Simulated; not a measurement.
Consider the formal exchange of groups at the Sn–O bond: `OC[O][SnH3]` + `C=C=C(C)F` → `C=C=[C](F)[SnH3]` + `COCO`.

Program: an electronic-structure code. Geometries: PBE0-D4/def2-TZVP. ΔE: electronic, gas phase. CCSD(T)/CBS is the MP2 limit (def2-TZVPP, def2-QZVPP) plus CCSD(T) − MP2 in def2-TZVPP, frozen cores. This one scheme is used for every species. DFT in def2-TZVPP. def2 core potentials past Kr. For Sn outer-core shells are correlated without core-valence functions, which leaves a few kJ/mol of doubt a bond. Each species was taken in one conformer, which may not be the lowest.

`OC[O][SnH3]`:

Cartesian coordinates in Å:
```
O 2.395 0.180 0.351
C 1.159 0.092 -0.277
O 0.141 0.128 0.676
Sn -1.747 0.023 0.116
H 2.438 -0.528 1.001
H 1.115 0.954 -0.957
H 1.089 -0.836 -0.874
H -1.948 -1.457 -0.714
H -2.590 0.090 1.586
H -2.051 1.354 -0.908
```

`C=C=C(C)F`:

```xyz
10

C     0.097    2.114    0.041
C     0.327    0.836    0.072
C     0.521   -0.452    0.096
C    -0.487   -1.519   -0.110
F     1.762   -0.938    0.330
H    -0.175    2.665    0.937
H     0.175    2.684   -0.882
H    -0.208   -2.144   -0.963
H    -1.469   -1.085   -0.294
H    -0.542   -2.162    0.773
```

`C=C=[C](F)[SnH3]`:

```xyz
10

C    -1.301   -0.005   -1.900
C    -0.384    0.379   -1.060
C     0.503    0.684   -0.161
F     1.336    1.742   -0.333
Sn    0.763   -0.412    1.660
H    -1.082   -0.719   -2.689
H    -2.314    0.384   -1.847
H     2.355   -1.017    1.712
H    -0.375   -1.677    1.645
H     0.497    0.640    2.974
```

`COCO`:

Cartesian coordinates in Å:
```
C 0.348 -0.445 1.216
O 0.159 -0.848 -0.121
C 0.089 0.217 -1.013
O -1.056 1.003 -0.854
H 0.404 -1.350 1.820
H 1.285 0.117 1.328
H -0.479 0.177 1.571
H 0.137 -0.234 -2.009
H 0.933 0.904 -0.872
H -1.821 0.458 -1.065
```

```json
{"level": "PBE-D4", "ΔE (kJ/mol)": "79.5"}
{"level": "r2SCAN-D4", "ΔE (kJ/mol)": "86.0"}
{"level": "ωB97X-V", "ΔE (kJ/mol)": "83.2"}
{"level": "MP2/def2-TZVPP", "ΔE (kJ/mol)": "83.9"}
{"level": "SCS-MP2/def2-TZVPP", "ΔE (kJ/mol)": "83.8"}
{"level": "HF/def2-QZVPP", "ΔE (kJ/mol)": "90.1"}
{"level": "MP2/def2-QZVPP", "ΔE (kJ/mol)": "88.5"}
{"level": "SCS-MP2/def2-QZVPP", "ΔE (kJ/mol)": "88.1"}
```

Question: What does CCSD(T)/CBS give? (Estimate.)

Answer: The calculation gave: +86.9 kJ/mol. The listed levels differ from it by -7.4, -0.9, -3.7, -3.0, -3.1, 3.2, 1.6, 1.2 kJ/mol.

Largest T1 diagnostic among the species: 0.014.

In def2-TZVPP, CCSD(T) changes the Hartree–Fock value by −8.0 kJ/mol (the triples alone add −1.4 kJ/mol) and MP2 changes it by −4.2 kJ/mol.

CCSD(T)/CBS has its own doubt, a few kJ/mol and more with outer-core shells, so smaller differences from it don't rank the levels.

Wall-clock times of runs on species here (10 atoms): PBE-D4/def2-TZVPP single point (4 runs), 1.1 to 3.2 s each on 2 to 4 threads; r2SCAN-D4/def2-TZVPP single point (4 runs), 1.6 to 6.5 s each on 2 to 4 threads; wB97X-V/def2-TZVPP single point (4 runs), 2.8 to 10 s each on 2 to 4 threads; CCSD(T)/def2-QZVPP single point, 31 s on one NVIDIA H100 GPU, with 2 threads; PBE0-D4/def2-TZVP relaxation (4 runs), 25 to 50 s each on 2 to 4 threads; PBE0-D4/def2-TZVP vibrational analysis, 2.9 min on 2 threads. They ran on various AMD EPYC, Arm Neoverse and Intel Xeon processors. The hosts and some GPUs were shared, so the times are rough. The program was a development build.
